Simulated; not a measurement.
The numbers below are computed, except where a source is named.
Exchange energies: the exact (Fock) value of the Kohn-Sham orbitals and density-functional approximations, as 100 (|E| - |E exact|)/|E exact|, negative where the magnitude is too small. Species: Li+ [He]; Rg [Rn] 5f14 6d10 7s1. Code: a radial shooting solver on a logarithmic mesh with Libxc functionals. Model: non-relativistic Kohn-Sham, r2SCAN, spin-polarised, spherical densities, point nucleus; meta-GGA in the generalised Kohn-Sham scheme. Every spin shell is full or empty, so the densities are truly spherical. Functionals are evaluated on that one density, not self-consistently.

functional,Li+,Rg
exact (hartree),-1.64718,-586.990
LDA,-13.94,-3.31
B88,-0.28,+0.01
RPBE,+0.26,-0.27
PW91,-1.15,0.00
PW86,+0.39,-0.52
SOGGA,-6.07,-1.61
B86b,-0.49,-0.06
EV93,+4.52,-0.62
APBE,+0.14,+0.15
revTPSS,+0.27,-0.91

Run times: of two timed runs behind this, the shorter needed 0.11 s of wall time and the longer 0.57 s, on one thread (processor not recorded).
